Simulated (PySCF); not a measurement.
Someone meant to run BHANDHLYP/6-31G*, TDA (PySCF) on H₂MgSe (SMILES [MgH][SeH]), singlet, at a GFN2-xTB geometry (such geometries of metal compounds can be far from the true shape).

Here is a job for PySCF.
```python
from pyscf import gto, scf, dft, tdscf

mol = gto.Mole()
mol.atom = '''
    Mg   -0.909949   -0.842144   -1.176647
    H    -1.793675   -1.292687   -2.414727
    Se    0.352053    0.356001    0.447402
    H     0.743278   -0.705629    1.322824
'''
mol.basis = '6-31g*'
mol.charge = 0
mol.spin = 0
mol.verbose = 4
mol.build()

mf = dft.RKS(mol)
mf.xc = 'bhandhlyp'
mf.max_cycle = 2
mf.kernel()
td = mf.TDA()
td.nstates = 5
td.kernel()
td.analyze()
```

Output, abridged:

```
eigh max_cycle = 100

WARN: Ground state SCF is not converged

Excitation energies (eV)
[3.40985352 4.20901904 4.33213485 4.96578244 5.17657678]

** Singlet excitation energies and oscillator strengths **
Excited State   1:      3.40985 eV    363.61 nm  f=0.0267
      24 -> 25       -0.69919
Excited State   2:      4.20902 eV    294.57 nm  f=0.0378
      24 -> 27       -0.69411
Excited State   3:      4.33213 eV    286.20 nm  f=0.0062
      23 -> 25       -0.43824
      24 -> 26       -0.54797
Excited State   4:      4.96578 eV    249.68 nm  f=0.0766
      23 -> 25       -0.44759
      23 -> 27        0.40569
      24 -> 26        0.34066
Excited State   5:      5.17658 eV    239.51 nm  f=0.0060
      23 -> 26        0.69753

** Transition electric dipole moments (AU) **
state          X           Y           Z        Dip. S.      Osc.
  1        -0.4686      0.0793      0.3056      0.3193      0.0267
  2        -0.5022      0.0850      0.3275      0.3666      0.0378
  3         0.0160     -0.2270      0.0834      0.0587      0.0062
  4        -0.4071     -0.4569     -0.5056      0.6300      0.0766
  5        -0.1808      0.0306      0.1179      0.0475      0.0060

** Transition velocity dipole moments (imaginary part, AU) **
state          X           Y           Z        Dip. S.      Osc.
  1        -0.0531      0.0090      0.0346      0.0041      0.0218
  2        -0.1063      0.0180      0.0693      0.0164      0.0708
  3        -0.0056     -0.0311     -0.0005      0.0010      0.0042
  4        -0.0268     -0.0087     -0.0388      0.0023      0.0084
  5        -0.0156      0.0026      0.0102      0.0004      0.0012

** Transition magnetic dipole moments (imaginary part, AU) **
state          X           Y           Z
  1        -0.0812     -0.0966     -0.0995
  2         0.1463      0.3802      0.1256
  3        -0.3028      0.0513      0.1975
  4        -0.5181      0.0877      0.3379
  5        -0.1155      0.9168     -0.4151
```

Diagnose this run.

The response ran on an unconverged SCF. The run doesn't converge: `WARN: Ground state SCF is not converged`. Mend: converge the SCF first.
```diff
 mf.xc = 'bhandhlyp'
-mf.max_cycle = 2
 mf.kernel()
```
The mended run converges to -2602.52239 Eh.
